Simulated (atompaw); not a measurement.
Building the PAW (atompaw) potential for Au (PBE, scalar-relativistic).

atompaw 4.2.0.5 was run on this input:

```
Au 79
GGA-PBE scalarrelativistic loggrid 2001 logderivrange -10 5 376
6 6 5 4 0 0
6 0 0.75
6 1 0
0 0 0
c
c
c
c
v
v
c
c
c
v
v
c
c
v
c
2
2.35 1.75 1.75 1.80
n
n
y
0.8
n
bloechl besselshape
3 1 troulliermartins
PWSCFOUT
UPFDX 0.0125d0 UPFXMIN -7.d0 UPFZMESH 79.d0
END
```

Command:

```bash
atompaw < Au.input > Au.log
```

Resulting log (summary file):

```
Completed calculations for Au (AE)

 Exchange-correlation type: GGA, Perdew-Burke-Ernzerhof

 Radial integration grid is logarithmic
 r0 =   8.6915222E-05 h =   6.8663025E-03   n =      2001 rmax =   8.0000000E+01

 Scalar relativistic calculation

 AEatom converged in  32 iterations
   nz     =  79.00
   delta  =       5.069204500477E-15

 All Electron Orbital energies:
  n  l      occupancy      energy
  1  0      2.0000000E+00 -5.9379992E+03
  2  0      2.0000000E+00 -1.0477907E+03
  3  0      2.0000000E+00 -2.4741615E+02
  4  0      2.0000000E+00 -5.3816515E+01
  5  0      2.0000000E+00 -8.1124498E+00
  6  0      7.5000000E-01 -5.5404040E-01
  2  1      6.0000000E+00 -9.0568144E+02
  3  1      6.0000000E+00 -2.0620587E+02
  4  1      6.0000000E+00 -4.0306708E+01
  5  1      6.0000000E+00 -4.5424137E+00
  6  1      0.0000000E+00 -1.5544636E-01
  3  2      1.0000000E+01 -1.6223279E+02
  4  2      1.0000000E+01 -2.4099497E+01
  5  2      1.0000000E+01 -6.5272257E-01
  4  3      1.4000000E+01 -6.1088501E+00

 Total energy
   Total                    :   -38023.62023177951050

 ---
 Completed calculations for Au (SC)

 Exchange-correlation type: GGA, Perdew-Burke-Ernzerhof

 Radial integration grid is logarithmic
 r0 =   8.6915222E-05 h =   6.8663025E-03   n =      2001 rmax =   8.0000000E+01

 Scalar relativistic calculation

 SCatom converged in   4 iterations
   nz     =  79.00
   delta  =       3.226928220271E-16

 Valence Electron Orbital energies:
  n  l      occupancy      energy
   5  0      2.0000000E+00 -8.1124498E+00
   6  0      7.5000000E-01 -5.5404040E-01
   5  1      6.0000000E+00 -4.5424137E+00
   6  1      0.0000000E+00 -1.5544635E-01
   5  2      1.0000000E+01 -6.5272257E-01

 Total energy
   Total                    :   -38023.62023174981732
   Valence                  :     -962.30790130243508

 PAW parameters:
       lmax =            2
         rc =    2.3621629898802050
        irc =         1488
   rc_shape =    1.7582413440845275
    rc_vloc =    1.7582413440845275
    rc_core =    1.8072034994551649
   Vloc: Norm-conserving Troullier-Martins with l= 3;e=   1.0000E+00
   Projector type: Bloechl + Gram-Schmidt ortho.
   Bessel compensation charge shape zeroed at   1.7582E+00

 Number of basis functions     6
 No.   n  nodes  l      Energy         Cp coeff         Occ
  1    5    4    0   -0.8112450E+01 -0.5763391E+01  0.2000000E+01
  2    6    5    0   -0.5540404E+00 -0.8190821E+01  0.7500000E+00
  3    5    3    1   -0.4542414E+01 -0.2574373E+01  0.6000000E+01
  4    6    4    1   -0.1554464E+00 -0.4730149E+01  0.0000000E+00
  5    5    2    2   -0.6527226E+00 -0.4190453E+00  0.1000000E+02
  6  999    3    2    0.8000000E+00 -0.9448113E+00  0.0000000E+00

 Eigenvalues of overlap operator (in the basis of projectors):
    1        7.93528161E-02
    2        1.75240721E-01
    3        3.40403644E-01
    4        1.23838237E+00
    5        4.16037583E+00
    6        1.29652959E+01

 Orbital leakage outside PAW augmentation regions
   orb  is_core?  %out_of_sphere
   1 0    T           0.00
   2 0    T           0.00
   3 0    T          -0.00
   4 0    T           0.00
   5 0    F           0.05
   6 0    F          62.32
   2 1    T          -0.00
   3 1    T          -0.00
   4 1    T           0.00
   5 1    F           0.47
   6 1    F          90.84
   3 2    T          -0.00
   4 2    T           0.00
   5 2    F          13.36
   4 3    T           0.00

 Summary of PAW energies
   Total valence energy     :   -962.30790661515266
   Smooth energy            :    120.91065644337507
   One center               :  -1083.21856305852771
   Smooth kinetic           :    159.51908316270809
   Vloc energy              :    -21.79395300361857
   Smooth exch-corr         :    -55.58625818593506
   One-center xc            :   -668.88431672872957
```

The run took about 9.4 s on one core of a shared server CPU.
